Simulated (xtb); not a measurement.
Intended: Br₄Hf, triplet, geometry from GFN2-xTB (such geometries of metal compounds can be far from the true shape) (the triplet is an excited state: d⁰ HfBr₄ has a closed-shell singlet ground state), atoms displaced at random by about 0.06 Å a coordinate, GFN2-xTB run with xtb.

xtb was given this input:
```
$ xtb mol.xyz --gfn 2 --chrg 0 --uhf 2 --ohess --alpb ethr --json

# file mol.xyz
5

Hf     0.03732170     0.08584035    -0.01639857
Br     2.00908984    -0.50889389    -1.46234133
Br     0.80330915     0.27555427     2.36613999
Br    -1.08043382     2.12036529    -0.80118709
Br    -1.69925049    -1.95261816    -0.11577611
```

Output, abridged:

```
   ID    Z sym.   atoms
    1   72 Hf     1
    2   35 Br     2-5

           -------------------------------------------------
          |                Calculation Setup                |
           -------------------------------------------------

########################################################################
[ERROR] Program stopped due to fatal error
-2- Could not setup defaults
-1- solv_model_loadInternalParam: solvent: 'ethr' is not parametrized
########################################################################
```

Problem. Find the mistake and give the fix.

Solution. The solvent name is misspelt. The program stops before any SCF cycle: `-1- solv_model_loadInternalParam: solvent: 'ethr' is not parametrized`. Mend: a solvent from the ALPB list, or none as in the mended run.
```diff
-$ xtb mol.xyz --gfn 2 --chrg 0 --uhf 2 --ohess --alpb ethr --json
+$ xtb mol.xyz --gfn 2 --chrg 0 --uhf 2 --ohess --json
```
The mended run converges to -17.96902 Eh.
